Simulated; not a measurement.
Reactions of F₂HO₂Ta (`[O]=[Ta]([OH])([F])[F]`).

Calculated with an electronic-structure code (gas phase, PBE0-D4/def2-TZVP geometries, no zero-point term in ΔE). CCSD(T)/CBS adds triple-zeta CCSD(T) − MP2 to the extrapolated MP2 energy (def2 sets, frozen cores). This one scheme is used for every species. Functionals use def2-TZVPP. Elements past krypton have def2 core potentials. For Ta outer-core shells are correlated without core-valence functions, which leaves a few kJ/mol of doubt a bond. One conformer a species, not always the lowest.

| reaction | ωB97M-V (eV) | PBE0-D4 (eV) |
| --- | --- | --- |
| `[O]=[Ta]([OH])([F])[F]` + CH₃OH → `C[O][Ta](=[O])([F])[F]` + H₂O | -0.11 | -0.12 |
| `[O]=[Ta]([OH])([F])[F]` + `BCBF` → `[O]=[Ta]([F])([F])[F]` + `BCBO` | -0.18 | -0.19 |
| `[O]=[Ta]([OH])([F])[F]` + NH₃ → `[NH2][Ta](=[O])([OH])[F]` + H–F | 0.83 | 0.78 |
| `[O]=[Ta]([OH])([F])[F]` + H₂O → `[O]=[Ta]([OH])([OH])[F]` + H–F | 0.34 | 0.32 |
| `[O]=[Ta]([OH])([F])[F]` + CH₄ → `[CH3][Ta](=[O])([F])[F]` + H₂O | 1.61 | 1.56 |
| `[O]=[Ta]([OH])([F])[F]` + `COCOC` → `C[O][Ta](=[O])([F])[F]` + `COCO` | 0.04 | 0.02 |
| `[O]=[Ta]([OH])([F])[F]` + HCl → `[O]=[Ta]([OH])([F])[Cl]` + H–F | 0.31 | 0.24 |
| `[O]=[Ta]([OH])([F])[F]` + `OCO[SiH2]O` → `[O]=[Ta]([OH])([OH])[F]` + `OCO[SiH2]F` | -0.06 | -0.06 |
| `[O]=[Ta]([OH])([F])[F]` + H–F → `[O]=[Ta]([F])([F])[F]` + H₂O | -0.26 | -0.24 |

(1) Give the CCSD(T)/CBS values in the same order. (An estimate is asked.)

Largest T1 diagnostic: 0.020, for `[O]=[Ta]([F])([F])[F]`.

Results:

(1) Computed: -0.17, -0.15, 0.72, 0.28, 1.53, 0.02, 0.20, -0.12, -0.21 eV.

Wall-clock times of runs on species here (2 to 13 atoms): PBE0-D4/def2-TZVPP single point (19 runs), 0.15 to 11 s each on 2 to 4 threads; PBE0-D4/def2-TZVP vibrational analysis (16 runs), 0.8 s to 2.6 min each on 2 to 4 threads, plus one NVIDIA H100 GPU for 2 of the runs. They ran on various AMD EPYC, Arm Neoverse and Intel Xeon processors (where recorded). Some hosts and some GPUs were shared, so the times are rough. The program was a development build.
